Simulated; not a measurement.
`[CH3][GeH2]/[N]=C\O` → `C[C](=N)[GeH2][OH]`  (isomerisation)

Isolated molecules relaxed with PBE0-D4/def2-TZVP; ΔE leaves out vibrations. CCSD(T)/CBS is the MP2 limit (def2-TZVPP, def2-QZVPP) plus CCSD(T) − MP2 in def2-TZVPP, frozen cores. DFT in def2-TZVPP. For Ge outer-core shells are correlated without core-valence functions, which leaves a few kJ/mol of doubt a bond. Scalar relativity is left out up to krypton. One conformer a species, not always the lowest.

```csv
level,ΔE (kcal/mol),difference from CCSD(T)/CBS
PBE0-D4,0.4,2.4
ωB97X-V,-0.5,1.5
PBE,0.7,2.7
r2SCAN,0.5,2.5
PBE0,0.6,2.6
HF/def2-TZVPP,-0.4,1.6
MP2/def2-TZVPP,-0.8,1.2
HF/def2-QZVPP,-0.6,1.4
HF/CBS(def2),-0.6,1.4
CCSD/CBS(def2),-2.3,-0.3
CCSD(T)/CBS,-2.0,0
```

Largest T1 diagnostic among the species: 0.013.

CCSD(T)/CBS has its own doubt, a few kJ/mol and more with outer-core shells, so smaller differences from it don't rank the levels.

Wall times of runs on species here (12 atoms): PBE0-D4/def2-TZVPP single point (2 runs), 3.9 to 4 s each; CCSD(T)/def2-TZVPP single point (2 runs), 6.6 min each. They ran on 4 threads of Arm Neoverse V1. The hosts were shared, so the times are rough. The program was a development build.
